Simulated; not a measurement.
Starting geometry of a relaxation: C2H8Ge2 (intended: SMILES [CH2]1[GeH2][CH2][GeH2]1), H7 moved onto C3.

```xyz
12

C      0.4940    -0.0757     1.3430
Ge     1.7316    -0.0393    -0.1562
C      0.0987     0.1840    -1.1879
Ge    -1.1390     0.1476     0.3113
H      0.6614     0.7799     2.0289
H      0.5150    -1.0550     1.8635
H     -0.9427     0.5854    -1.0939
H      2.4019    -1.4147    -0.4020
H      0.0776     1.1633    -1.7084
H     -0.0687    -0.6716    -1.8738
H     -1.8093     1.5230     0.5572
H     -2.0206    -1.1269     0.3183
```
Charge 0, spin multiplicity 1.

### Question
Where does a relaxation with PBE0/def2-TZVP, restricted as run take it?

### Answer
After 28 energy evaluations the energy has fallen by 99.1 kcal/mol and it rearranges, SMILES [CH3][GeH2][CH2][GeH]. Against the start: No longer counted as bonds: Ge2–C3 (1.94 → 3.53 Å), Ge4–H7 (1.48 → 2.55 Å). The end point (C1): minimum.

Final geometry:
```xyz
12

C      0.7350     0.0407     1.3986
Ge     2.2791    -0.5261     0.3056
C     -0.5155     0.5527    -1.5640
Ge    -0.8962     0.0245     0.2856
H      0.8772     1.0408     1.8108
H      0.5303    -0.6666     2.2079
H     -1.4389     0.5808    -2.1444
H      1.7427    -2.0289     0.1572
H     -0.0581     1.5429    -1.5968
H      0.1595    -0.1599    -2.0446
H     -1.9335     0.9997     0.8835
H     -1.4816    -1.4005     0.3005
```

Another start of this set ends 14.8 kcal/mol lower at this level (the intended four-membered ring, D2h: bonds 4 C–Ge, 4 C–H, 4 Ge–H; its Ge···Ge contact across the ring also falls within the distance limit, but is not a real bond). Bonds are judged by distance (1.2 times the sum of covalent radii, 1.32 for bridging hydrogen, 1.5 where pieces are held stiffly; atoms across a flat four-ring of two O, N, S or halogen bridges, and doubly bridged s-block atoms, are not joined).
